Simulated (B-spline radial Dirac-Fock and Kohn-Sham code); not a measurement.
## Electron momentum distribution of Pu⁹¹⁺: Compton profiles

System: Pu⁹¹⁺, [He] 2s1.

Input file task.json (cfg lists n, l and occupation; rrms is the nuclear radius in fm):

```json
{"items": [{
  "Z": 94,
  "q": 91,
  "cfg": [[1, 0, 2], [2, 0, 1]],
  "A": 244,
  "rrms": 5.8948,
  "do": ["scatter"],
  "s": [0.0, 0.05, 0.1, 0.15, 0.2, 0.25, 0.3, 0.35, 0.4, 0.45, 0.5, 0.6, 0.7, 0.8, 0.9, 1.0, 1.1, 1.2, 1.4, 1.6, 1.8, 2.0, 2.5, 3.0, 3.5, 4.0, 5.0, 6.0],
  "pz": [0, 0.1, 0.2, 0.3, 0.4, 0.5, 0.6, 0.8, 1.0, 1.2, 1.4, 1.6, 1.8, 2.0, 2.5, 3.0, 4.0, 5.0, 7.0, 10.0, 15.0, 20.0, 30.0, 40.0, 60.0, 100.0],
  "hv_scatter": [5000, 8047.8, 10000, 20000, 30000, 100000, 500000, 1000000]
}]}
```

Launch: `python xray_run.py task.json out`

The computed values come from a radial B-spline solver: the impulse approximation on Dirac-Fock orbitals of the configuration average with a finite nucleus. pz is in atomic units of momentum; subshell profiles are per electron, for a selection of subshells; open shells are spread over both j values by their weights.

| pz | J total | J 1s1/2 | J 2s1/2 |
| --- | --- | --- | --- |
| 0 | 0.03878 | 0.00714 | 0.0245 |
| 1.2 | 0.03868 | 0.00713 | 0.0244 |
| 1.4 | 0.03865 | 0.00713 | 0.0244 |
| 1.6 | 0.03861 | 0.00713 | 0.0243 |
| 1.8 | 0.03857 | 0.00713 | 0.0243 |
| 2 | 0.03852 | 0.00713 | 0.0243 |
| 2.5 | 0.03837 | 0.00712 | 0.0241 |
| 3 | 0.03819 | 0.00712 | 0.0240 |
| 4 | 0.03775 | 0.00711 | 0.0235 |
| 5 | 0.03719 | 0.00709 | 0.0230 |
| 7 | 0.03576 | 0.00705 | 0.0217 |
| 10 | 0.03300 | 0.00696 | 0.0191 |
| 15 | 0.02756 | 0.00675 | 0.0141 |
| 20 | 0.02226 | 0.00646 | 0.00933 |
| 30 | 0.01470 | 0.00575 | 0.00320 |
| 40 | 0.01094 | 0.00493 | 0.00108 |
| 60 | 0.007364 | 0.00336 | 0.000641 |
| 100 | 0.003150 | 0.00139 | 0.000379 |

J(0) = 0.03878. The 2s1/2 subshell gives the largest part, 63 %.

Mean momentum ⟨p⟩ by subshell (a.u.): 1s1/2 117, 2s1/2 43.5.
